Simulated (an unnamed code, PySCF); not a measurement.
Gas-phase reaction R1 + R2 → P1, each structure at its B3LYP-D3(BJ)/def2-TZVP stationary point, reached from a drawn start; harmonic modes at that level show minima.
R1, H2O (SMILES O) (charge 0, multiplicity 1, Z-matrix in Å and degrees):
```
O
H 1 0.9627
H 1 0.9627 2 105.24
```
R2, CH5O2 (SMILES C[O].O) (charge 0, multiplicity 2):
```xyz
8

C     -0.722    -0.475    -0.900
O     -0.712     0.845    -0.550
H      0.281    -0.920    -0.834
H     -1.305    -0.990    -0.110
H     -1.205    -0.669    -1.864
O      1.293     0.355     1.439
H      0.639     0.802     0.879
H      1.731     1.050     1.939
```
P1, CH7O3 (SMILES C[O].O.O) (charge 0, multiplicity 2):
```xyz
11

C      0.02273    -0.71034    -1.49192
O      0.86206     0.35691    -1.46132
H      0.45539    -1.58928    -0.98742
H     -0.83330    -0.44579    -0.82388
H     -0.34884    -0.95384    -2.49321
O      1.09187     0.95709     1.27375
H      1.24819     0.80109     0.32224
H      1.83265     0.56119     1.74248
O     -1.52798    -0.01056     1.15916
H     -2.15507     0.68820     1.36881
H     -0.64780     0.34533     1.39130
```

P less R. No zero-point or thermal terms; singlets are restricted closed shells; open shells are unrestricted. One arrangement of each flexible species, with no search for the lowest. No counterpoise correction.

Correlated levels freeze the cores. CBS: X⁻³ extrapolation of the correlation energy, Hartree–Fock from the larger set.

Codes used: unnamed code; PySCF for the D3/D4 terms. No computed number here is a measurement.

The comparison value is -7.80 kcal/mol (MP2/CBS(aug-cc-pVTZ, aug-cc-pVQZ) + ΔCCSD(T)/aug-cc-pVDZ). It is a level with limits of its own, not the exact answer.

Order these levels by how close they come to the comparison value for the reaction energy, closest first: revPBE-D3(BJ)/def2-TZVPPD, BLYP/def2-TZVPPD, PBE-D3(BJ)/def2-TZVPPD, PBE/def2-TZVPPD. Give each level's value less the comparison value.

BLYP/def2-TZVPPD (0.24 kcal/mol), revPBE-D3(BJ)/def2-TZVPPD (-0.55 kcal/mol), PBE/def2-TZVPPD (-1.61 kcal/mol), PBE-D3(BJ)/def2-TZVPPD (-2.61 kcal/mol)
